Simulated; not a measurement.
Reactions of AlFH7NSi2, SMILES `[NH2][AlH][SiH](F)[SiH3]`.

Isolated molecules relaxed with PBE0-D4/def2-TZVP; ΔE leaves out vibrations. CCSD(T)/CBS is the MP2 limit (def2-TZVPP, def2-QZVPP) plus CCSD(T) − MP2 in def2-TZVPP, frozen cores. This one scheme is used for every species. For Ga outer-core shells are correlated without core-valence functions, which leaves a few kJ/mol of doubt a bond. Scalar relativity is left out up to krypton. Each species was taken in one conformer, which may not be the lowest. Close contacts that the SMILES don't draw, and that count in the energies: Cl···Al 2.70 Å in `[NH2][AlH][CH2]Cl`.

| reaction | MP2/CBS(def2) (kJ/mol) | HF/CBS(def2) (kJ/mol) | CCSD(T)/CBS(def2) (kJ/mol) |
| --- | --- | --- | --- |
| `[NH2][AlH][SiH](F)[SiH3]` + `CS[SiH3]` → `CS[SiH](F)[SiH3]` + `[NH2][AlH][SiH3]` | -21 | -16 | -21 |
| `[NH2][AlH][SiH](F)[SiH3]` + `C=N[SiH2]Cl` → `F[SiH]([SiH3])[SiH2]Cl` + `C=[N][AlH][NH2]` | -11 | -10 | -9 |
| `[NH2][AlH][SiH](F)[SiH3]` + CH₃SH → `CS[SiH](F)[SiH3]` + `[NH2][AlH2]` | -81 | -69 | -69 |
| `[NH2][AlH][SiH](F)[SiH3]` + `[SiH3]O[SiH2]S` → `F[SiH]([SiH3])O[SiH3]` + `[NH2][AlH][SiH2]S` | -11 | -14 | -12 |
| `[NH2][AlH][SiH](F)[SiH3]` + `ClC[SiH2]Cl` → `[NH2][AlH][CH2]Cl` + `F[SiH]([SiH3])[SiH2]Cl` | 5 | 10 | 5 |
| `[NH2][AlH][SiH](F)[SiH3]` + `O=CO` → `[NH2][AlH][OH]` + `O=C[SiH](F)[SiH3]` | -94 | -87 | -85 |
| `[NH2][AlH][SiH](F)[SiH3]` + `[SiH3][CH2][GaH2]` → `[NH2][AlH][GaH2]` + `F[SiH]([SiH3])C[SiH3]` | -27 | -34 | -28 |
| `[NH2][AlH][SiH](F)[SiH3]` + `N=C[SiH2]N` → `N[SiH2][SiH](F)[SiH3]` + `N=[CH][AlH][NH2]` | 12 | 14 | 12 |
| `[NH2][AlH][SiH](F)[SiH3]` + CH₄ → `C[SiH](F)[SiH3]` + `[NH2][AlH2]` | -5 | -9 | 1 |
| `[NH2][AlH][SiH](F)[SiH3]` + `O=CO` → `[NH2][AlH][CH]=O` + `O[SiH](F)[SiH3]` | -62 | -62 | -56 |

Largest T1 diagnostic: 0.016, for `O=CO`.

Wall times of runs on species here (5 to 14 atoms): PBE0-D4/def2-TZVPP single point (27 runs), 0.25 to 8 s each on 2 to 4 threads, plus one NVIDIA H100 GPU for one of the runs; PBE0-D4/def2-TZVP vibrational analysis (21 runs), 1.7 s to 5 min each on 2 to 4 threads. They ran on various AMD EPYC, Arm Neoverse and Intel Xeon processors (where recorded). Some hosts and some GPUs were shared with other jobs. The program was a development build.
